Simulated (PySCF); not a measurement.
Substituent chemical shifts

Parent skeleton `[CH3:1][O:2][SiH2:3][O:4][CH3:5]`; one hydrogen on atom 3 is replaced by X. Hydrogens on one atom are averaged.

How the numbers were obtained: PBE0-D3(BJ)/def2-SVP geometry, NMR shieldings at PBE0/pcSseg-1/GIAO, in PySCF 2.14.0 with density-fitted response routines (one conformer, fast rotation and ring inversion assumed for equivalent nuclei, no relativistic terms, in vacuum).

δ = σ(ref) − σ, references computed at the same level: ¹³C (184.41 ppm), ²⁹Si (351.99 ppm), ¹H (31.27 ppm) against TMS; ¹⁷O (334.56 ppm) against H2O.

Parent (X = H): C1/C5 53.2, O2/O4 35.4, Si3 -22.7, H(C1)/H(C5) 3.66, H(Si3) 4.54 ppm. Effects are Δδ = δ(X) − δ(H), positive for deshielding.

Question: Give Δδ (ppm) for X = CH=NMe, cPr, CHO, N=CH2, COCH3, CF3, BH2, CCl3, 2-furyl.

Answer: 
| X | SMILES | C1/C5 | O2/O4 | Si3 | H(C1)/H(C5) | H(Si3) |
| --- | --- | --- | --- | --- | --- | --- |
| CH=NMe | C/N=C/[SiH](OC)OC | -1.0 | -6.5 | -19.5 | +0.01 | +0.06 |
| cPr | CO[SiH](OC)C1CC1 | -1.9 | -13.9 | +8.5 | -0.08 | +0.29 |
| CHO | CO[SiH](C=O)OC | -0.8 | -10.1 | -36.1 | +0.04 | -0.23 |
| N=CH2 | C=N[SiH](OC)OC | -1.7 | -12.3 | -25.0 | +0.03 | +0.31 |
| COCH3 | CO[SiH](OC)C(C)=O | -0.8 | -10.9 | -34.8 | +0.01 | -0.15 |
| CF3 | CO[SiH](OC)C(F)(F)F | -0.9 | -13.2 | -17.5 | +0.07 | +0.04 |
| BH2 | B[SiH](OC)OC | -1.2 | -18.3 | +14.8 | +0.07 | +0.48 |
| CCl3 | CO[SiH](OC)C(Cl)(Cl)Cl | -0.1 | -10.3 | -27.3 | +0.10 | -0.22 |
| 2-furyl | CO[SiH](OC)c1ccco1 | -1.7 | -10.2 | -12.3 | +0.08 | +0.51 |

Question: Which position responds most, and to which substituents?

Answer: Si3: from -36.1 ppm with CHO to +14.8 ppm with BH2.

Experimental scales use liquid or dissolved standards, which lie at an offset from isolated H2O (liquid H2O: subtract about 36 ppm).

Cost: 10 timed runs behind this (PBE0/pcSseg-1 NMR shielding; inputs of 13 to 20 atoms) took 21 to 91 s of wall time each (median 30 s), on one thread of various Arm Neoverse and Intel Xeon processors. The hosts were shared, so the times are rough.
